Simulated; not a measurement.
Values are calculated unless marked as measured or tabulated.
These are the eigenvalues of the occupied orbitals of an atom or ion with whole-number occupations (hartree). Code: a radial shooting solver on a logarithmic mesh with Libxc functionals. Model: scalar-relativistic Kohn-Sham, PBE, spin-polarised, spherical densities, finite nucleus; Fermi nuclear charge, rms radius of each element as measured or else 0.836 A^(1/3) + 0.57 fm.

orbital  eigenvalue
1s up     -4614.999
1s down   -4614.994
2s up     -879.0916
2s down   -879.0887
2p up     -723.6154
2p down   -723.6110
3s up     -229.2317
3s down   -229.2162
3p up     -186.3812
3p down   -186.3648
3d up     -150.8963
3d down   -150.8829
4s up     -64.36496
4s down   -64.35218
4p up     -50.36809
4p down   -50.35633
4d up     -36.87826
4d down   -36.86525
4f up     -22.82678
4f down   -22.80917
5s up     -19.47099
5s down   -19.41836
5p up     -15.02584
5p down   -14.96117
5d up     -10.46175
5d down   -10.37982
6s up      -7.61274
6s down    -7.46719
6p up      -6.22188
5f up      -6.10795

Which element is it, and in what charge state? The configuration may be excited. Open shells, if any, are filled with parallel spins first.

Answer. Z = 95, americium, charge +11: Am11+ in [Hg] 5f2 6p2. The list shows which subshells hold electrons but not how many an open one holds; the 1s level, -4615 hartree, gives Z - s = 96.1 by -(Z - s)^2/2, which with screening and relativity narrows Z to a few neighbours, and the depths of the outer levels then fix element, charge and occupations together.

Timing: the calculation behind this needed 0.33 s on one thread (processor not recorded).
